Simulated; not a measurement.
Nudged elastic band run: ClF2H3OW

Input file:

```yaml
crystal:
  periodic: [false, false, false]
  atoms:
    - { symbol: W, position_ang: [0.062165, -0.188482, 0.067327] }
    - { symbol: H, position_ang: [0.886271, 0.688233, 1.254283] }
    - { symbol: O, position_ang: [1.763289, -1.013834, -0.043436] }
    - { symbol: H, position_ang: [2.604105, -0.889185, 0.416818] }
    - { symbol: H, position_ang: [-0.821097, 1.002415, 0.864107] }
    - { symbol: Cl, position_ang: [-1.983183, -0.471665, -1.039791] }
    - { symbol: F, position_ang: [-0.490578, -1.34228, 1.408705] }
    - { symbol: F, position_ang: [0.546228, 1.132898, -1.139315] }
basis:
  gaussian: { orbitals: def2-SVP }
hamiltonian:
  xc: b3lyp
  dispersion: d4
neb:
  order_check: false
  images: 7
  f_tol: 0.03
  max_iterations: 49
  final_atoms:
    - { symbol: W, position_ang: [-0.37522056, -0.19510667, -0.17000831] }
    - { symbol: H, position_ang: [1.93665514, 0.34023282, 1.47363915] }
    - { symbol: O, position_ang: [1.70394034, -0.1364331, 0.66341696] }
    - { symbol: H, position_ang: [2.34875909, -0.84355655, 0.52415031] }
    - { symbol: H, position_ang: [-0.39229367, 1.02555172, 0.99553957] }
    - { symbol: Cl, position_ang: [-2.36058939, -0.61582452, -1.27678628] }
    - { symbol: F, position_ang: [-0.60995272, -1.55455799, 1.07016604] }
    - { symbol: F, position_ang: [0.31590178, 0.89779428, -1.49141944] }
  initial_path:
    images:
      - { positions_ang: [[0.062165, -0.188482, 0.067327], [0.886271, 0.688233, 1.254283], [1.763289, -1.013834, -0.043436], [2.604105, -0.889185, 0.416818], [-0.821097, 1.002415, 0.864107], [-1.983183, -0.471665, -1.039791], [-0.490578, -1.34228, 1.408705], [0.546228, 1.132898, -1.139315]] }
      - { positions_ang: [[0.04460557, -0.13864143, 0.05535047], [0.85772082, 0.46313071, 1.38060184], [1.79719932, -0.76181878, 0.2149857], [2.52907237, -0.895937, 0.51888725], [-0.64885243, 1.17795766, 0.72111477], [-2.08534527, -0.39321305, -0.78406732], [-0.33659629, -1.45941943, 0.98805157], [0.40939591, 0.92604133, -1.30622628]] }
      - { positions_ang: [[0.02704614, -0.08880087, 0.04337393], [0.82917064, 0.23802843, 1.50692067], [1.83110964, -0.50980357, 0.4734074], [2.45403975, -0.90268901, 0.62095649], [-0.47660786, 1.35350032, 0.57812255], [-2.18750754, -0.31476109, -0.52834363], [-0.18261457, -1.57655887, 0.56739815], [0.27256381, 0.71918465, -1.47313756]] }
      - { positions_ang: [[0.00948671, -0.0389603, 0.0313974], [0.80062045, 0.01292614, 1.63323951], [1.86501997, -0.25778835, 0.7318291], [2.37900712, -0.90944101, 0.72302574], [-0.30436329, 1.52904298, 0.43513032], [-2.28966982, -0.23630914, -0.27261995], [-0.02863286, -1.6936983, 0.14674472], [0.13573172, 0.51232798, -1.64004884]] }
      - { positions_ang: [[-0.00807272, 0.01088026, 0.01942087], [0.77207027, -0.21217615, 1.75955834], [1.89893029, -0.00577313, 0.9902508], [2.30397449, -0.91619301, 0.82509499], [-0.13211872, 1.70458564, 0.29213809], [-2.39183209, -0.15785718, -0.01689627], [0.12534886, -1.81083773, -0.27390871], [-0.00110038, 0.30547131, -1.80696012]] }
      - { positions_ang: [[-0.09985968, -0.04061647, -0.02793643], [1.06321649, -0.07407391, 1.68807855], [1.8501828, -0.03843812, 0.90854234], [2.31517064, -0.8980339, 0.74985882], [-0.19716246, 1.53482716, 0.46798846], [-2.38402141, -0.27234902, -0.33186877], [-0.05847654, -1.7467678, 0.06210998], [0.07815016, 0.45355205, -1.72807495]] }
      - { positions_ang: [[-0.19164664, -0.09211321, -0.07529372], [1.35436271, 0.06402834, 1.61659875], [1.80143531, -0.07110311, 0.82683388], [2.32636679, -0.87987478, 0.67462265], [-0.2622062, 1.36506868, 0.64383883], [-2.37621074, -0.38684085, -0.64684128], [-0.24230193, -1.68269786, 0.39812867], [0.1574007, 0.6016328, -1.64918978]] }
      - { positions_ang: [[-0.2834336, -0.14360994, -0.12265102], [1.64550892, 0.20213058, 1.54511895], [1.75268782, -0.10376811, 0.74512542], [2.33756294, -0.86171567, 0.59938648], [-0.32724994, 1.1953102, 0.8196892], [-2.36840006, -0.50133268, -0.96181378], [-0.42612733, -1.61862792, 0.73414736], [0.23665124, 0.74971354, -1.57030461]] }
      - { positions_ang: [[-0.37522056, -0.19510667, -0.17000831], [1.93665514, 0.34023282, 1.47363915], [1.70394034, -0.1364331, 0.66341696], [2.34875909, -0.84355655, 0.52415031], [-0.39229367, 1.02555172, 0.99553957], [-2.36058939, -0.61582452, -1.27678628], [-0.60995272, -1.55455799, 1.07016604], [0.31590178, 0.89779428, -1.49141944]] }
```

Launched with:

```bash
$ dft run input.yaml --threads 2 --pin off --max-ram 3072MiB --backend cpu --events-out ev --progress --plain --runs-dir out
```

Output, in part (warnings, iteration lines):

```
NEB end point (image 0): max|allowed force component| = 2.540e-2 eV/Å (the criterion of neb.relax_end_points is 1.000e-2)
NEB end point (image 8): max|allowed force component| = 2.307e-2 eV/Å (the criterion of neb.relax_end_points is 1.000e-2)
NEB iter   1: max|band force component| = 2.033e1 eV/Å  barrier→ = 6.2423 eV  barrier← = 5.8068 eV  Δτ_max = 0.1965 Å  (393 SCF iters)
NEB iter   2: max|band force component| = 3.207e0 eV/Å  barrier→ = 3.6899 eV  barrier← = 3.2544 eV  Δτ_max = 0.2000 Å  (346 SCF iters)
NEB iter   3: max|band force component| = 2.486e0 eV/Å  barrier→ = 2.9895 eV  barrier← = 2.5540 eV  Δτ_max = 0.2000 Å  (324 SCF iters)
NEB iter   4: max|band force component| = 1.657e0 eV/Å  barrier→ = 2.3936 eV  barrier← = 1.9580 eV  Δτ_max = 0.2000 Å  (288 SCF iters)
NEB iter   5: max|band force component| = 1.583e0 eV/Å  barrier→ = 1.8921 eV  barrier← = 1.4566 eV  Δτ_max = 0.2000 Å  (286 SCF iters)
NEB iter   6: max|band force component| = 9.970e-1 eV/Å  barrier→ = 1.5842 eV  barrier← = 1.1487 eV  Δτ_max = 0.2000 Å  (277 SCF iters)
NEB iter   7: max|band force component| = 8.755e-1 eV/Å  barrier→ = 1.4668 eV  barrier← = 1.0313 eV  Δτ_max = 0.1038 Å  (277 SCF iters)
NEB iter   8: max|band force component| = 5.507e-1 eV/Å  barrier→ = 1.4096 eV  barrier← = 0.9740 eV  CI = image 5  Δτ_max = 0.2000 Å  (268 SCF iters)
NEB iter   9: max|band force component| = 1.626e0 eV/Å  barrier→ = 1.6342 eV  barrier← = 1.1986 eV  CI = image 5  Δτ_max = 0.1020 Å  (271 SCF iters)
NEB iter  10: max|band force component| = 1.813e0 eV/Å  barrier→ = 1.7505 eV  barrier← = 1.3150 eV  CI = image 5  Δτ_max = 0.2000 Å  (268 SCF iters)
NEB iter  11: max|band force component| = 1.186e0 eV/Å  barrier→ = 1.9196 eV  barrier← = 1.4841 eV  CI = image 5  Δτ_max = 0.2000 Å  (281 SCF iters)
NEB iter  12: max|band force component| = 9.937e-1 eV/Å  barrier→ = 2.1265 eV  barrier← = 1.6910 eV  CI = image 5  Δτ_max = 0.1931 Å  (280 SCF iters)
NEB iter  13: max|band force component| = 1.057e0 eV/Å  barrier→ = 2.1664 eV  barrier← = 1.7309 eV  CI = image 5  Δτ_max = 0.1460 Å  (281 SCF iters)
NEB iter  14: max|band force component| = 3.723e-1 eV/Å  barrier→ = 2.1096 eV  barrier← = 1.6740 eV  CI = image 5  Δτ_max = 0.0905 Å  (268 SCF iters)
NEB iter  15: max|band force component| = 2.264e-1 eV/Å  barrier→ = 2.1041 eV  barrier← = 1.6685 eV  CI = image 5  Δτ_max = 0.2000 Å  (273 SCF iters)
NEB iter  16: max|band force component| = 1.840e-1 eV/Å  barrier→ = 2.1030 eV  barrier← = 1.6675 eV  CI = image 5  Δτ_max = 0.0628 Å  (277 SCF iters)
NEB iter  17: max|band force component| = 9.724e-2 eV/Å  barrier→ = 2.1026 eV  barrier← = 1.6670 eV  CI = image 5  Δτ_max = 0.1925 Å  (280 SCF iters)
NEB iter  18: max|band force component| = 4.273e-1 eV/Å  barrier→ = 2.1022 eV  barrier← = 1.6666 eV  CI = image 5  Δτ_max = 0.0997 Å  (267 SCF iters)
NEB iter  19: max|band force component| = 7.857e-2 eV/Å  barrier→ = 2.1020 eV  barrier← = 1.6665 eV  CI = image 5  Δτ_max = 0.0558 Å  (265 SCF iters)
NEB iter  20: max|band force component| = 5.761e-2 eV/Å  barrier→ = 2.1019 eV  barrier← = 1.6664 eV  CI = image 5  Δτ_max = 0.2000 Å  (270 SCF iters)
NEB iter  21: max|band force component| = 3.367e-1 eV/Å  barrier→ = 2.1019 eV  barrier← = 1.6663 eV  CI = image 5  Δτ_max = 0.0996 Å  (261 SCF iters)
NEB iter  22: max|band force component| = 3.757e-1 eV/Å  barrier→ = 2.1018 eV  barrier← = 1.6663 eV  CI = image 5  Δτ_max = 0.0502 Å  (256 SCF iters)
NEB iter  23: max|band force component| = 1.025e-1 eV/Å  barrier→ = 2.1018 eV  barrier← = 1.6663 eV  CI = image 5  Δτ_max = 0.1006 Å  (250 SCF iters)
NEB iter  24: max|band force component| = 1.556e-1 eV/Å  barrier→ = 2.1018 eV  barrier← = 1.6663 eV  CI = image 5  Δτ_max = 0.0501 Å  (229 SCF iters)
NEB iter  25: max|band force component| = 1.342e-1 eV/Å  barrier→ = 2.1018 eV  barrier← = 1.6663 eV  CI = image 5  Δτ_max = 0.0498 Å  (230 SCF iters)
NEB iter  26: max|band force component| = 1.280e-1 eV/Å  barrier→ = 2.1018 eV  barrier← = 1.6663 eV  CI = image 5  Δτ_max = 0.0498 Å  (229 SCF iters)
NEB iter  27: max|band force component| = 1.444e-1 eV/Å  barrier→ = 2.1018 eV  barrier← = 1.6663 eV  CI = image 5  Δτ_max = 0.0495 Å  (223 SCF iters)
NEB iter  28: max|band force component| = 1.574e-1 eV/Å  barrier→ = 2.1018 eV  barrier← = 1.6663 eV  CI = image 5  Δτ_max = 0.0502 Å  (223 SCF iters)
NEB iter  29: max|band force component| = 1.405e-1 eV/Å  barrier→ = 2.1018 eV  barrier← = 1.6663 eV  CI = image 5  Δτ_max = 0.0501 Å  (221 SCF iters)
NEB iter  30: max|band force component| = 1.225e-1 eV/Å  barrier→ = 2.1018 eV  barrier← = 1.6663 eV  CI = image 5  Δτ_max = 0.0502 Å  (219 SCF iters)
NEB iter  31: max|band force component| = 1.174e-1 eV/Å  barrier→ = 2.1018 eV  barrier← = 1.6663 eV  CI = image 5  Δτ_max = 0.0923 Å  (221 SCF iters)
NEB iter  32: max|band force component| = 1.668e-1 eV/Å  barrier→ = 2.1018 eV  barrier← = 1.6663 eV  CI = image 5  Δτ_max = 0.0466 Å  (209 SCF iters)
NEB iter  33: max|band force component| = 8.543e-2 eV/Å  barrier→ = 2.1018 eV  barrier← = 1.6663 eV  CI = image 5  Δτ_max = 0.0919 Å  (210 SCF iters)
NEB iter  34: max|band force component| = 5.045e-2 eV/Å  barrier→ = 2.1018 eV  barrier← = 1.6663 eV  CI = image 5  Δτ_max = 0.0887 Å  (209 SCF iters)
NEB iter  35: max|band force component| = 1.429e-1 eV/Å  barrier→ = 2.1018 eV  barrier← = 1.6663 eV  CI = image 5  Δτ_max = 0.0441 Å  (207 SCF iters)
NEB iter  36: max|band force component| = 6.279e-2 eV/Å  barrier→ = 2.1018 eV  barrier← = 1.6663 eV  CI = image 5  Δτ_max = 0.0877 Å  (213 SCF iters)
NEB iter  37: max|band force component| = 1.439e-1 eV/Å  barrier→ = 2.1018 eV  barrier← = 1.6663 eV  CI = image 5  Δτ_max = 0.0440 Å  (203 SCF iters)
NEB iter  38: max|band force component| = 9.776e-2 eV/Å  barrier→ = 2.1018 eV  barrier← = 1.6663 eV  CI = image 5  Δτ_max = 0.0439 Å  (205 SCF iters)
NEB iter  39: max|band force component| = 7.830e-2 eV/Å  barrier→ = 2.1018 eV  barrier← = 1.6663 eV  CI = image 5  Δτ_max = 0.0441 Å  (208 SCF iters)
NEB iter  40: max|band force component| = 4.782e-2 eV/Å  barrier→ = 2.1018 eV  barrier← = 1.6663 eV  CI = image 5  Δτ_max = 0.0441 Å  (203 SCF iters)
NEB iter  41: max|band force component| = 6.152e-2 eV/Å  barrier→ = 2.1018 eV  barrier← = 1.6663 eV  CI = image 5  Δτ_max = 0.0220 Å  (206 SCF iters)
NEB iter  42: max|band force component| = 6.514e-2 eV/Å  barrier→ = 2.1018 eV  barrier← = 1.6663 eV  CI = image 5  Δτ_max = 0.0440 Å  (203 SCF iters)
NEB iter  43: max|band force component| = 6.616e-2 eV/Å  barrier→ = 2.1018 eV  barrier← = 1.6663 eV  CI = image 5  Δτ_max = 0.0438 Å  (208 SCF iters)
NEB iter  44: max|band force component| = 8.386e-2 eV/Å  barrier→ = 2.1018 eV  barrier← = 1.6663 eV  CI = image 5  Δτ_max = 0.0439 Å  (206 SCF iters)
NEB iter  45: max|band force component| = 1.436e-1 eV/Å  barrier→ = 2.1018 eV  barrier← = 1.6663 eV  CI = image 5  Δτ_max = 0.0438 Å  (207 SCF iters)
NEB iter  46: max|band force component| = 1.685e-1 eV/Å  barrier→ = 2.1018 eV  barrier← = 1.6663 eV  CI = image 5  Δτ_max = 0.0439 Å  (208 SCF iters)
NEB iter  47: max|band force component| = 1.513e-1 eV/Å  barrier→ = 2.1018 eV  barrier← = 1.6663 eV  CI = image 5  Δτ_max = 0.0883 Å  (206 SCF iters)
NEB iter  48: max|band force component| = 2.310e-1 eV/Å  barrier→ = 2.1018 eV  barrier← = 1.6663 eV  CI = image 5  Δτ_max = 0.0440 Å  (206 SCF iters)
NEB iter  49: max|band force component| = 1.682e-1 eV/Å  barrier→ = 2.1018 eV  barrier← = 1.6663 eV  CI = image 5  Δτ_max = 0.0438 Å  (210 SCF iters)
Error: NEB band did not converge after 49 iterations: max|band force component| = 1.68e-1 eV/Å (threshold 3.0e-2); raise `neb.max_iterations` in a new run, which can start from the last band evaluated (`neb.initial_path`, with `crystal.atoms` and `neb.final_atoms` set to its first and last images), …
```

It did not converge within its limit. The band didn't meet its force threshold, so its energies are provisional: the largest band force was still 0.17 eV/Å, and over the last iterations the top stayed at 2.10 eV. The orbitals stay closed-shell, which can raise the energy where a bond breaks towards radicals; this wasn't checked here.

Final band (atoms are numbered from 1 in the order of the input):

```csv
image,path coordinate (Å),energy (eV),W1–H2 (Å),H2–O3 (Å)
0,0.00,0.00,1.69,2.31
1,1.57,0.26,1.68,2.41
2,3.15,0.30,1.67,3.10
3,4.73,0.42,1.67,2.52
4,6.31,0.39,1.70,2.42
5,7.89,2.10,1.79,1.26
6,9.32,1.24,2.76,0.97
7,10.75,0.83,2.77,0.97
8,12.18,0.44,2.89,0.97
```

Time of the run: 19 min on 2 threads of Arm Neoverse V1, with other jobs on the host, peak memory 0.27 GiB.
